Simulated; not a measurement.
Ra, 88 electrons, occupied as [Rn] 7s2.

Calculated with a radial shooting solver on a logarithmic mesh with Libxc functionals: Dirac Kohn-Sham, BLYP, spin-unpolarised, spherical densities, finite nucleus; Fermi nuclear charge, rms radius 5.7211 fm.

Energy parts (eV):
part                       energy
total                  -681371.24
kinetic                 815321.16
electron-nucleus      -1741802.54
Hartree                 257157.67
exchange-correlation    -12047.52

Orbitals (lengths in bohr, moments of r in powers of bohr; r(90%) holds 90 % of the orbital's charge):
| orbital | occ. | eigenvalue (eV) | r(90%) |
|---|---|---|---|
| 1s1/2 | 2 | -103908.6 | 0.0269 |
| 2s1/2 | 2 | -19078.03 | 0.0953 |
| 2p1/2 | 2 | -18384.03 | 0.0829 |
| 2p3/2 | 4 | -15308.29 | 0.0957 |
| 3s1/2 | 2 | -4731.009 | 0.232 |
| 3p1/2 | 2 | -4412.699 | 0.224 |
| 3p3/2 | 4 | -3712.624 | 0.248 |
| 3d3/2 | 4 | -3194.758 | 0.223 |
| 3d5/2 | 6 | -3049.550 | 0.229 |
| 4s1/2 | 2 | -1159.768 | 0.493 |
| 4p1/2 | 2 | -1017.805 | 0.498 |
| 4p3/2 | 4 | -839.5605 | 0.548 |
| 4d3/2 | 4 | -609.6043 | 0.561 |
| 4d5/2 | 6 | -576.4924 | 0.577 |
| 4f5/2 | 6 | -275.4546 | 0.602 |
| 4f7/2 | 8 | -267.2230 | 0.610 |
| 5s1/2 | 2 | -240.7441 | 1.04 |
| 5p1/2 | 2 | -187.8469 | 1.10 |
| 5p3/2 | 4 | -148.6971 | 1.21 |
| 5d3/2 | 4 | -71.7741 | 1.44 |
| 5d5/2 | 6 | -66.2226 | 1.48 |
| 6s1/2 | 2 | -34.4662 | 2.40 |
| 6p1/2 | 2 | -20.4838 | 2.78 |
| 6p3/2 | 4 | -14.8539 | 3.18 |
| 7s1/2 | 2 | -3.1306 | 6.97 |

The highest occupied level is 7s1/2 at -3.131 eV. Summed over all electrons, <r^2> = 110.2 bohr^2, which gives a Langevin (diamagnetic) susceptibility term of -87.3 x 10^-6 cm^3/mol. The density falls to 0.001 e/bohr^3 at r = 5.50 bohr.

Run time: the run behind this took 0.23 s of wall time on one thread (processor not recorded).
